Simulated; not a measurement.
A set of 12 reactions (group exchange), with CCSD(T)/CBS values in kJ/mol:

| reaction | ΔE |
| --- | --- |
| `C=COC(C)=O` + `C=NC` → `C=NCC` + `C=COC=O` | 34.7 |
| `N[SiH2][TeH]` + `FCCCS` → `N[SiH2]CCF` + `SC[TeH]` | 73.6 |
| `O/C([SiH3])=C\Cl` + `[OH][SnH2][NH][SiH3]` → `[SiH3][NH][SnH2][SiH3]` + `OC(O)=CCl` | 55.5 |
| `C[CH](C)[AlH][OH]` + `C[BH][GeH3]` → `C[B](C)[GeH3]` + `C[CH2][AlH][OH]` | -60.4 |
| `B[SiH](B)F` + `C[SiH](N)Cl` → `BC[SiH](N)Cl` + `B[SiH2]F` | -35.5 |
| `F[Si]1(F)CS1` + `[GeH3][I]` → `F[Si]1([GeH3])CS1` + `FI` | 351.5 |
| `C=C[SiH2]C=N` + Br₂ → `C=C[SiH2]Br` + `N=CBr` | -165.3 |
| `BC#CC` + `BO` → `BC#CBO` + CH₄ | -78.1 |
| `C[CH](C)[InH2]` + `[CH3][AlH2]` → `[AlH2][CH2][InH2]` + `CCC` | -44.1 |
| `N[SiH2]O[Si](N)(F)F` + `N[SiH3]` → `N[SiH2][SiH2]N` + `N[Si](O)(F)F` | 139.2 |
| `BC(C)C` + `[SiH3][GeH3]` → `B[SiH2][GeH3]` + `CCC` | 7.0 |
| `N[SiH2][TeH]` + `C[BH][GaH2]` → `C[B]([GaH2])[TeH]` + `N[SiH3]` | -21.0 |

Calculated with an electronic-structure code (gas phase, PBE0-D4/def2-TZVP geometries, no zero-point term in ΔE). CCSD(T)/CBS is the MP2 limit (def2-TZVPP, def2-QZVPP) plus CCSD(T) − MP2 in def2-TZVPP, frozen cores. This one scheme is used for every species. Functionals use def2-TZVPP. B3LYP here is the variant with VWN-RPA as its local correlation; programs differ in this. Elements past krypton have def2 core potentials. For Br, Ga, Ge, I, In, Sn, Te outer-core shells are correlated without core-valence functions, which leaves a few kJ/mol of doubt a bond. Scalar relativity is left out up to krypton. One conformer a species, not always the lowest.

Question: Give the mean, mean absolute and largest difference (level minus CCSD(T)/CBS, kJ/mol) for: PBE-D4, r2SCAN-D4, PBE0-D4, ωB97M-V, B2PLYP, B3LYP, HF/def2-TZVPP, MP2/def2-TZVPP, SCS-MP2/def2-TZVPP, CCSD/def2-TZVPP, HF/def2-QZVPP, MP2/def2-QZVPP, SCS-MP2/def2-QZVPP, MP2/CBS(def2). (Best estimate.)

Answer: Computed: 
```
             level  mean  mean absolute  largest
            PBE-D4  -5.8           10.1    -34.4
         r2SCAN-D4  -2.1            5.8    -14.1
           PBE0-D4  -3.2            7.2    -27.3
           ωB97M-V   0.4            3.7    -12.7
            B2PLYP   0.4            1.7      5.0
             B3LYP  -0.1            4.9     11.4
     HF/def2-TZVPP   7.4           11.5     46.0
    MP2/def2-TZVPP   0.7            6.7     27.5
SCS-MP2/def2-TZVPP   1.8            5.5     17.7
   CCSD/def2-TZVPP   1.0            2.8     13.7
     HF/def2-QZVPP   7.7           11.0     40.8
    MP2/def2-QZVPP   1.1            6.2     21.7
SCS-MP2/def2-QZVPP   2.3            5.0     13.1
     MP2/CBS(def2)   1.1            6.0     20.4
```

The largest T1 diagnostic in the set is 0.016, for `BC#CBO` (customary mark 0.02).

CCSD(T)/CBS is a level of theory with its own doubt, and the functionals carry their triple-zeta basis error, so these figures describe this set and don't rank the functionals.

Wall times of runs on species here (2 to 14 atoms): PBE-D4/def2-TZVPP single point (45 runs), 0.3 to 15 s each on 2 to 4 threads, plus one NVIDIA H100 GPU for one of the runs; B97M-V/def2-TZVPP single point (37 runs), 1 to 49 s each on 2 to 4 threads; MP2/def2-QZVPP single point (37 runs), 5.5 s to 1.7 min each on 2 to 4 threads, plus one NVIDIA H100 GPU for 2 of the runs; PBE0-D4/def2-TZVP vibrational analysis (37 runs), 1.7 s to 10 min each on 2 to 4 threads, plus one NVIDIA H100 GPU for one of the runs. They ran on various AMD EPYC, Arm Neoverse and Intel Xeon processors (where recorded). Some hosts and some GPUs were shared with other jobs. The program was a development build.
